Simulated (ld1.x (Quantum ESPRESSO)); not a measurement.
**Pseudopotential generation for Lu (Z = 71): PAW, PBE, fully relativistic.**

Input for ld1.x (Quantum ESPRESSO) 7.5:

```
&input
   title='Lu', zed=71., rel=2, dft='PBE', iswitch=3,
   config='[Xe] 4f14 5d1 6s2 6p0', rel_dist='average',
   nld=5, rlderiv=3.15, eminld=-6.0, emaxld=5.0, deld=0.02
 /
 &inputp
   pseudotype=3, lpaw=.true., tm=.true., lloc=-2, rcloc=1.90,
   nlcc=.true., rcore=1.25,
   which_augfun='BG', rmatch_augfun=1.65,
   file_pseudopw='Lu.UPF', file_wfcaegen='ae.wfc', file_wfcncgen='nc.wfc', file_beta='beta', file_chi='chi', file_wfcusgen='us.wfc'
 /
6
5S  1  0   2.00   0.00  1.50  1.60  0.0
6S  2  0   2.00   0.00  1.50  1.60  0.0
5P  2  1   6.00   0.00  2.75  2.90  0.0
6P  3  1   0.00   0.00  2.75  2.90  0.0
5D  3  2   1.00   0.00  1.95  2.35  0.0
5D  3  2   0.00   1.95  1.95  2.35  0.0
 &test
   configts(1)='5s2 5p6 5d1 6s2 6p0'
 /
```

Command:

```bash
ld1.x < Lu.in > Lu.out
```

Resulting log (shortened: banner, matrices, multipoles, cross overlaps and the repeated all-electron block are left out):

```
Program LD1 v.7.5
 state nlj           4           3   2.5000000000000000       not converged
 state nlj           4           3   3.5000000000000000       not converged
 state nlj           4           3   2.5000000000000000       not converged
 state nlj           4           3   3.5000000000000000       not converged
 state nlj           5           2   1.5000000000000000       not converged
 state nlj           5           2   2.5000000000000000       not converged
 state nlj           6           1  0.50000000000000000       not converged
 state nlj           6           1   1.5000000000000000       not converged
 classical turning point too close to mesh           5           2          -3
 classical turning point too close to mesh           6           0          -1
     --------------------------- All-electron run ----------------------------

     Lu
     dirac relativistic calculation

     atomic number is 71.00
     dft =PBE   lsd =0 sic =0 latt =0  beta=0.20 tr2=1.0E-14
     Exchange-correlation= PBE
                           (   1   4   3   4   0   0   0)
     mesh =1271 r(mesh) = 100.71756 a.u. xmin = -7.00 dx = 0.01250
     1 Ry =  13.60569312 eV, c = 137.03599908

     n l j   nl                  e(Ry)          e(Ha)          e(eV)
     Spin orbit split results
     1 0 0.5 1S 1( 2.00)     -4642.5084     -2321.2542    -63164.5451
     2 0 0.5 2S 1( 2.00)      -789.7580      -394.8790    -10745.2057
     2 1 0.5 2P 1( 2.00)      -753.7093      -376.8547    -10254.7377
     2 1 1.5 2P 1( 4.00)      -671.5660      -335.7830     -9137.1207
     3 0 0.5 3S 1( 2.00)      -178.9683       -89.4841     -2434.9874
     3 1 0.5 3P 1( 2.00)      -163.0414       -81.5207     -2218.2915
     3 1 1.5 3P 1( 4.00)      -145.5203       -72.7602     -1979.9049
     4 0 0.5 4S 1( 2.00)       -35.6272       -17.8136      -484.7322
     4 1 0.5 4P 1( 2.00)       -29.1448       -14.5724      -396.5355
     4 1 1.5 4P 1( 4.00)       -25.1588       -12.5794      -342.3026
     3 2 1.5 3D 1( 4.00)      -118.5248       -59.2624     -1612.6122
     3 2 2.5 3D 1( 6.00)      -114.7001       -57.3500     -1560.5742
     5 0 0.5 5S 1( 2.00)        -4.4777        -2.2388       -60.9222
     5 1 0.5 5P 1( 2.00)        -2.6890        -1.3445       -36.5858
     5 1 1.5 5P 1( 4.00)        -2.1836        -1.0918       -29.7098
     4 2 1.5 4D 1( 4.00)       -14.5118        -7.2559      -197.4427
     4 2 2.5 4D 1( 6.00)       -13.7842        -6.8921      -187.5431
     4 3 2.5 4F 1( 6.00)        -0.7675        -0.3838       -10.4430
     4 3 3.5 4F 1( 8.00)        -0.6557        -0.3278        -8.9207
     5 2 1.5 5D 1( 0.40)        -0.1432        -0.0716        -1.9477
     5 2 2.5 5D 1( 0.60)        -0.1199        -0.0599        -1.6306
     6 0 0.5 6S 1( 2.00)        -0.3425        -0.1713        -4.6603
     6 1 0.5 6P 1( 0.00)        -0.1163        -0.0581        -1.5822
     6 1 1.5 6P 1( 0.00)        -0.0925        -0.0462        -1.2582
     Averaged results
     1 0     1S 1( 2.00)     -4642.5084     -2321.2542    -63164.5451
     2 0     2S 1( 2.00)      -789.7580      -394.8790    -10745.2057
     2 1     2P 1( 6.00)      -698.9471      -349.4735     -9509.6597
     3 0     3S 1( 2.00)      -178.9683       -89.4841     -2434.9874
     3 1     3P 1( 6.00)      -151.3607       -75.6803     -2059.3671
     4 0     4S 1( 2.00)       -35.6272       -17.8136      -484.7322
     4 1     4P 1( 6.00)       -26.4875       -13.2437      -360.3802
     3 2     3D 1(10.00)      -116.2300       -58.1150     -1581.3894
     5 0     5S 1( 2.00)        -4.4777        -2.2388       -60.9222
     5 1     5P 1( 6.00)        -2.3521        -1.1760       -32.0018
     4 2     4D 1(10.00)       -14.0752        -7.0376      -191.5029
     4 3     4F 1(14.00)        -0.7036        -0.3518        -9.5731
     5 2     5D 1( 1.00)        -0.1292        -0.0646        -1.7575
     6 0     6S 1( 2.00)        -0.3425        -0.1713        -4.6603
     6 1     6P 1( 0.00)        -0.1004        -0.0502        -1.3662

     final scf error:  4.2E-15 reached in  33 iterations

     Etot =  -29162.187544 Ry,  -14581.093772 Ha, -396771.774518 eV

     Ekin =   32514.989011 Ry,   16257.494506 Ha,  442388.962384 eV
     Encl =  -72529.914500 Ry,  -36264.957250 Ha, -986819.758927 eV
     Eh   =   11457.006154 Ry,    5728.503077 Ha,  155880.509843 eV
     Exc  =    -604.268209 Ry,    -302.134105 Ha,   -8221.487817 eV

     normalization and overlap integrals

     s(1S/1S) =  1.000000  <r> =   0.0193  <r2> =    0.0005  r(max) =   0.0121
     s(2S/2S) =  1.000000  <r> =   0.0812  <r2> =    0.0079  r(max) =   0.0698
     s(2P/2P) =  1.000000  <r> =   0.0674  <r2> =    0.0056  r(max) =   0.0523
     s(2P/2P) =  1.000000  <r> =   0.0750  <r2> =    0.0069  r(max) =   0.0586
     s(3S/3S) =  1.000000  <r> =   0.2121  <r2> =    0.0516  r(max) =   0.1969
     s(3P/3P) =  1.000000  <r> =   0.2020  <r2> =    0.0475  r(max) =   0.1849
     s(3P/3P) =  1.000000  <r> =   0.2162  <r2> =    0.0542  r(max) =   0.1969
     s(4S/4S) =  1.000000  <r> =   0.4778  <r2> =    0.2581  r(max) =   0.4492
     s(4P/4P) =  1.000000  <r> =   0.4850  <r2> =    0.2681  r(max) =   0.4492
     s(4P/4P) =  1.000000  <r> =   0.5176  <r2> =    0.3051  r(max) =   0.4782
     s(3D/3D) =  1.000000  <r> =   0.1898  <r2> =    0.0424  r(max) =   0.1553
     s(3D/3D) =  1.000000  <r> =   0.1942  <r2> =    0.0442  r(max) =   0.1592
     s(5S/5S) =  1.000000  <r> =   1.1721  <r2> =    1.5482  r(max) =   1.0380
     s(5P/5P) =  1.000000  <r> =   1.3163  <r2> =    1.9739  r(max) =   1.1329
     s(5P/5P) =  1.000000  <r> =   1.4308  <r2> =    2.3364  r(max) =   1.2212
     s(4D/4D) =  1.000000  <r> =   0.5409  <r2> =    0.3399  r(max) =   0.4782
     s(4D/4D) =  1.000000  <r> =   0.5524  <r2> =    0.3544  r(max) =   0.4842
     s(4F/4F) =  1.000000  <r> =   0.7163  <r2> =    0.6824  r(max) =   0.4664
     s(4F/4F) =  1.000000  <r> =   0.7326  <r2> =    0.7196  r(max) =   0.4723
     s(5D/5D) =  1.000000  <r> =   2.8268  <r2> =   10.2539  r(max) =   1.7992
     s(5D/5D) =  1.000000  <r> =   3.0071  <r2> =   11.6733  r(max) =   1.8679
     s(6S/6S) =  1.000000  <r> =   3.6457  <r2> =   15.1764  r(max) =   3.0797
     s(6P/6P) =  1.000000  <r> =   5.0564  <r2> =   29.7881  r(max) =   4.0545
     s(6P/6P) =  1.000000  <r> =   5.5420  <r2> =   35.8030  r(max) =   4.3702

     ------------------------ End of All-electron run ------------------------

     --------------------- Generating PAW atomic setup --------------------

      Generating local potential from pseudized AE potential:
      Matching radius rcloc =   1.9000
      Enforcing V''(0)=0 (lloc=-2)

      Local pseudo, rcloc= 1.891 Estimated cut-off energy=     8.99 Ry

      Computing core charge for nlcc:

       r > 1.25 : true rho core
       r < 1.25 : rho core = a sin(br)/r    a=   6.63  b=   2.11

      Integrated core pseudo-charge :   5.63

     Fully relativistic calculation: |psi|^2

     Wfc 5S LC norm =  0.99965458 SC norm =  0.00034541 missing  0.00000000
     Speed at rcutus      0.621 a.u.,  v/c =  0.004529,  (v/c)^2 = -0.00002051

     Wfc 6S LC norm =  0.99996585 SC norm =  0.00003224 missing  0.00000190
     Speed at rcutus      0.231 a.u.,  v/c =  0.001688,  (v/c)^2 =  0.00000285

     Wfc 5P LC norm =  0.99972754 SC norm =  0.00027244 missing  0.00000002
     Speed at rcutus      0.187 a.u.,  v/c =  0.001363,  (v/c)^2 = -0.00000186

     Wfc 5P LC norm =  0.99976811 SC norm =  0.00023180 missing  0.00000009
     Speed at rcutus      0.218 a.u.,  v/c =  0.001591,  (v/c)^2 = -0.00000253

     Wfc 6P LC norm =  0.99998321 SC norm =  0.00001653 missing  0.00000026
     Speed at rcutus      0.343 a.u.,  v/c =  0.002502,  (v/c)^2 =  0.00000626

     Wfc 6P LC norm =  0.99998589 SC norm =  0.00001168 missing  0.00000243
     Speed at rcutus      0.291 a.u.,  v/c =  0.002120,  (v/c)^2 =  0.00000449

     Wfc 5D LC norm =  0.99993352 SC norm =  0.00006642 missing  0.00000006
     Speed at rcutus      0.620 a.u.,  v/c =  0.004526,  (v/c)^2 =  0.00002049

     Wfc 5D LC norm =  0.99994074 SC norm =  0.00005596 missing  0.00000330
     Speed at rcutus      0.616 a.u.,  v/c =  0.004498,  (v/c)^2 =  0.00002023
      Wfc-us  5S rcutus= 1.588  Estimated cut-off energy=    20.82 Ry
      Wfc-us  6S rcutus= 1.588  Estimated cut-off energy=    38.27 Ry
      Wfc-us  5P rcutus= 2.893  Estimated cut-off energy=    10.75 Ry
      Wfc-us  5P rcutus= 2.893  Estimated cut-off energy=    10.58 Ry
      Wfc-us  6P rcutus= 2.893  Estimated cut-off energy=     8.29 Ry
      Wfc-us  6P rcutus= 2.893  Estimated cut-off energy=    19.88 Ry
      Wfc-us  5D rcutus= 2.369  Estimated cut-off energy=    20.13 Ry
      Wfc-us  5D rcutus= 2.369  Estimated cut-off energy=    20.06 Ry
      Wfc-us  5D rcutus= 2.369  Estimated cut-off energy=    35.14 Ry
      Wfc-us  5D rcutus= 2.369  Estimated cut-off energy=    34.42 Ry

     Required augmentation: BG   radius:    1.650000
     Message from routine us2paw:
     WARNING: using Bloechl style augmentation functions is not a good idea, as analytical overlap are not implemented in pwscf: use BESSEL or GAUSS instead.
     Message from routine us2paw:
     WARNING: using Bloechl style augmentation functions is not a good idea, as analytical overlap are not implemented in pwscf: use BESSEL or GAUSS instead.
     Message from routine us2paw:
     WARNING: using Bloechl style augmentation functions is not a good idea, as analytical overlap are not implemented in pwscf: use BESSEL or GAUSS instead.
     Message from routine us2paw:
     WARNING: using Bloechl style augmentation functions is not a good idea, as analytical overlap are not implemented in pwscf: use BESSEL or GAUSS instead.
     [... 1 repeated lines left out ...]
     WARNING: using Bloechl style augmentation functions is not a good idea, as analytical overlap are not implemented in pwscf: use BESSEL or GAUSS instead.
     [... 1 repeated lines left out ...]
     WARNING: using Bloechl style augmentation functions is not a good idea, as analytical overlap are not implemented in pwscf: use BESSEL or GAUSS instead.
     [... 1 repeated lines left out ...]
     WARNING: using Bloechl style augmentation functions is not a good idea, as analytical overlap are not implemented in pwscf: use BESSEL or GAUSS instead.
     [... 1 repeated lines left out ...]
     WARNING: using Bloechl style augmentation functions is not a good idea, as analytical overlap are not implemented in pwscf: use BESSEL or GAUSS instead.
     [... 1 repeated lines left out ...]
     WARNING: using Bloechl style augmentation functions is not a good idea, as analytical overlap are not implemented in pwscf: use BESSEL or GAUSS instead.
     [... 1 repeated lines left out ...]
     WARNING: using Bloechl style augmentation functions is not a good idea, as analytical overlap are not implemented in pwscf: use BESSEL or GAUSS instead.
     [... 1 repeated lines left out ...]
     WARNING: using Bloechl style augmentation functions is not a good idea, as analytical overlap are not implemented in pwscf: use BESSEL or GAUSS instead.
     [... 1 repeated lines left out ...]
     WARNING: using Bloechl style augmentation functions is not a good idea, as analytical overlap are not implemented in pwscf: use BESSEL or GAUSS instead.
     [... 1 repeated lines left out ...]
     WARNING: using Bloechl style augmentation functions is not a good idea, as analytical overlap are not implemented in pwscf: use BESSEL or GAUSS instead.
     [... 1 repeated lines left out ...]
     WARNING: using Bloechl style augmentation functions is not a good idea, as analytical overlap are not implemented in pwscf: use BESSEL or GAUSS instead.
     [... 1 repeated lines left out ...]
     WARNING: using Bloechl style augmentation functions is not a good idea, as analytical overlap are not implemented in pwscf: use BESSEL or GAUSS instead.
     [... 1 repeated lines left out ...]
     WARNING: using Bloechl style augmentation functions is not a good idea, as analytical overlap are not implemented in pwscf: use BESSEL or GAUSS instead.
     [... 1 repeated lines left out ...]
     WARNING: using Bloechl style augmentation functions is not a good idea, as analytical overlap are not implemented in pwscf: use BESSEL or GAUSS instead.
     [... 1 repeated lines left out ...]
     WARNING: using Bloechl style augmentation functions is not a good idea, as analytical overlap are not implemented in pwscf: use BESSEL or GAUSS instead.
     [... 1 repeated lines left out ...]
     WARNING: using Bloechl style augmentation functions is not a good idea, as analytical overlap are not implemented in pwscf: use BESSEL or GAUSS instead.
     [... 1 repeated lines left out ...]
     WARNING: using Bloechl style augmentation functions is not a good idea, as analytical overlap are not implemented in pwscf: use BESSEL or GAUSS instead.
     [... 1 repeated lines left out ...]
     WARNING: using Bloechl style augmentation functions is not a good idea, as analytical overlap are not implemented in pwscf: use BESSEL or GAUSS instead.
     [... 1 repeated lines left out ...]
     WARNING: using Bloechl style augmentation functions is not a good idea, as analytical overlap are not implemented in pwscf: use BESSEL or GAUSS instead.
     [... 1 repeated lines left out ...]
     WARNING: using Bloechl style augmentation functions is not a good idea, as analytical overlap are not implemented in pwscf: use BESSEL or GAUSS instead.
     [... 1 repeated lines left out ...]
     WARNING: using Bloechl style augmentation functions is not a good idea, as analytical overlap are not implemented in pwscf: use BESSEL or GAUSS instead.
     [... 1 repeated lines left out ...]
     WARNING: using Bloechl style augmentation functions is not a good idea, as analytical overlap are not implemented in pwscf: use BESSEL or GAUSS instead.
     Gaussians generated with zeta:    11.111111

     Estimated PAW energy = -671.177610 Ryd

     ------------------- End of pseudopotential generation -------------------

 state nlj           4           3   2.5000000000000000       not converged
 state nlj           4           3   3.5000000000000000       not converged
 state nlj           4           3   2.5000000000000000       not converged
 state nlj           4           3   3.5000000000000000       not converged
 state nlj           5           2   1.5000000000000000       not converged
 state nlj           5           2   2.5000000000000000       not converged
 state nlj           6           1  0.50000000000000000       not converged
 state nlj           6           1   1.5000000000000000       not converged
 classical turning point too close to mesh           5           2          -3
 classical turning point too close to mesh           6           0          -1
     Computing logarithmic derivative in   3.13801

       Warning: n=3, l=1 expected 1 nodes, found 0
       Setting wfc to zero for this iteration
       (This warning will only be printed once per wavefunction)

       Zero norm: self consistency problem; state:  7 (l=  1, j=0.5)
     Computing logarithmic derivative in   3.13801
     Computing the partial wave expansion
     R is outside the sphere for l=    0 j= 0.50
     R is outside the sphere for l=    0 j= 0.50
     R is outside the sphere for l=    1 j= 0.50
     R is outside the sphere for l=    1 j= 0.50
     R is outside the sphere for l=    1 j= 1.50
     R is outside the sphere for l=    1 j= 1.50
     R is outside the sphere for l=    2 j= 1.50
     R is outside the sphere for l=    2 j= 1.50
     R is outside the sphere for l=    2 j= 2.50
     R is outside the sphere for l=    2 j= 2.50

     ---------------------- Testing the pseudopotential ----------------------

     Lu
     dirac relativistic calculation

     atomic number is 71.00   valence charge is 11.00
     dft = SLA  PW   PBX  PBC   lsd =0 sic =0 latt =0  beta=0.20 tr2=1.0E-14
     mesh =1271 r(mesh) = 100.71756 xmin = -7.00 dx = 0.01250

     n l  j  nl             e AE (Ry)       e PS (Ry)    De AE-PS (Ry)
     1 0 0.5 5S   1( 2.00)       -4.47770       -4.47770        0.00000
     2 1 0.5 5P   1( 2.00)       -2.68901       -2.68901        0.00000
     2 1 1.5 5P   1( 4.00)       -2.18363       -2.18363        0.00000
     3 2 1.5 5D   1( 0.40)       -0.14315       -0.14315        0.00000
     3 2 2.5 5D   1( 0.60)       -0.11985       -0.11985        0.00000
     2 0 0.5 6S   1( 2.00)       -0.34252       -0.34252       -0.00000
     3 1 0.5 6P   1( 0.00)       -0.11629       -0.11629        0.00000
     3 1 1.5 6P   1( 0.00)       -0.09247       -0.09247       -0.00000

     eps = 4.5E-15  iter =  9

     Etot =  -29162.187544 Ry,  -14581.093772 Ha, -396771.774518 eV
     Etotps =  -671.177598 Ry,    -335.588799 Ha,   -9131.836426 eV

     Ekin =     183.188367 Ry,      91.594183 Ha,    2492.404701 eV
     Encl =    -312.311451 Ry,    -156.155726 Ha,   -4249.213766 eV
     Ehrt =      62.213692 Ry,      31.106846 Ha,     846.460401 eV
     Ecxc =    -604.268205 Ry,    -302.134103 Ha,   -8221.487762 eV
     (Ecc =      -6.861811 Ry,      -3.430905 Ha,     -93.359694 eV)

     ---------------------- End of pseudopotential test ----------------------
```

Generation and configuration tests took about 3 s on one core of a shared server CPU.
